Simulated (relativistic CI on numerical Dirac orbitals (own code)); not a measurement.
Inner-shell lines of Ts⁸²⁺

These numbers are calculated, not measured: Dirac-Coulomb-Breit CI, KLI orbitals optimised for each configuration, a model potential for QED, valence Slater integrals scaled by 0.9 (own radial code, finite nucleus).

CI space (outside the closed core [Ar]): 3d10 4s2 4p5, 3d9 4s2 4p6, 3d9 4s2 4p5 4f, 3d9 4s2 4p5 5p, 3d9 4s 4p6 4f, 3d9 4s 4p6 5p, 3d10 4s 4p6. Levels of other configurations are missing.

The table holds the strongest lines. The upper levels have an inner-shell vacancy. Auger decay, open to those above the ionisation limit, is not computed, and radiative decays to configurations outside the model are missing too. Absolute energies can be off by a few tenths of a per cent, and at this charge the scaling can make term splittings too narrow, so close lines can change order. LS names give the leading component, which can be well under half, for lower levels too. Brackets number the levels in order of energy.

```
E (eV)                        Upper                     Lower   A (s⁻¹)  gA (s⁻¹)
4790.2       3d9 4s2 4p6 2D_3/2 [5]  3d10 4s2 4p5 2P°_1/2 [2]  7.76e+13  3.10e+14
5447.9       3d9 4s2 4p6 2D_5/2 [4]  3d10 4s2 4p5 2P°_3/2 [1]  4.77e+13  2.86e+14
6448.5   3d9 4s2 4p5 4f 2D_5/2 [46]  3d10 4s2 4p5 2P°_3/2 [1]  2.59e+15  1.56e+16
6450.5   3d9 4s2 4p5 4f 2S_1/2 [47]  3d10 4s2 4p5 2P°_3/2 [1]  2.62e+15  5.25e+15
6452.2   3d9 4s2 4p5 4f 2P_3/2 [48]  3d10 4s2 4p5 2P°_3/2 [1]  2.62e+15  1.05e+16
6455.0  3d9 4s 4p6 4f 2P°_3/2 [132]    3d10 4s 4p6 2S_1/2 [3]  2.63e+15  1.05e+16
6455.2  3d9 4s2 4p5 4f 2P_1/2 [101]  3d10 4s2 4p5 2P°_1/2 [2]  2.67e+15  5.34e+15
6456.7  3d9 4s 4p6 4f 2P°_1/2 [133]    3d10 4s 4p6 2S_1/2 [3]  2.60e+15  5.19e+15
6456.9  3d9 4s2 4p5 4f 2D_3/2 [102]  3d10 4s2 4p5 2P°_1/2 [2]  2.61e+15  1.05e+16
6935.7   3d9 4s2 4p5 4f 2S_1/2 [61]  3d10 4s2 4p5 2P°_3/2 [1]  2.64e+15  5.27e+15
6939.6   3d9 4s2 4p5 4f 2D_5/2 [62]  3d10 4s2 4p5 2P°_3/2 [1]  2.61e+15  1.57e+16
6941.2   3d9 4s2 4p5 4f 2P_3/2 [63]  3d10 4s2 4p5 2P°_3/2 [1]  2.62e+15  1.05e+16
6943.9  3d9 4s 4p6 4f 2P°_1/2 [178]    3d10 4s 4p6 2S_1/2 [3]  2.66e+15  5.33e+15
6946.0  3d9 4s 4p6 4f 2P°_3/2 [179]    3d10 4s 4p6 2S_1/2 [3]  2.60e+15  1.04e+16
6946.2  3d9 4s2 4p5 4f 2D_3/2 [140]  3d10 4s2 4p5 2P°_1/2 [2]  2.64e+15  1.06e+16
6952.6  3d9 4s2 4p5 4f 2P_1/2 [141]  3d10 4s2 4p5 2P°_1/2 [2]  2.69e+15  5.38e+15
6982.4  3d9 4s 4p6 4f 2P°_3/2 [182]    3d10 4s 4p6 2S_1/2 [3]  4.79e+13  1.92e+14
8271.2  3d9 4s2 4p5 5p 2D_5/2 [166]  3d10 4s2 4p5 2P°_3/2 [1]  4.04e+13  2.42e+14
8282.2  3d9 4s 4p6 5p 2P°_3/2 [230]    3d10 4s 4p6 2S_1/2 [3]  4.58e+13  1.83e+14
8282.9  3d9 4s2 4p5 5p 2D_3/2 [217]  3d10 4s2 4p5 2P°_1/2 [2]  4.01e+13  1.60e+14
```

Time and hardware: the run behind this took 0.46 s on one thread (processor not recorded).
